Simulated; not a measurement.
Spin states of [AlH]+, started from a rough parent molecule geometry. Each multiplicity (2, 4) was relaxed separately, from its own PBE0/def2-TZVP geometry; that of the doublet:

```xyz
2

Al     0.4553     0.1528    -0.6515
H     -0.4553    -0.1528     0.6515
```

Charge 1. Energies are electronic, without zero-point terms. Only these multiplicities were tried. The multiplicity alone is fixed; the spatial state is the one that the search reached.

Results with frozen-core CCSD(T)/def2-TZVP (unrestricted):

| state | ΔE (kcal/mol) | <S²> of the reference | point group | bonding | Hessian |
|---|---|---|---|---|---|
| doublet | 0.0 | 0.78 | C∞v | same bonds | minimum |
| quartet | 119.1 | 3.75 | C∞v | complex of Al + H (closest contact Al···H 2.5 Å, total charge +1) | minimum |

- doublet: Bond lengths (Å): Al1–H2 1.613.
- quartet: Shortest distance (Å): Al1···H2 2.46.

quartet: Which piece holds the charge and spin is not read from the run.
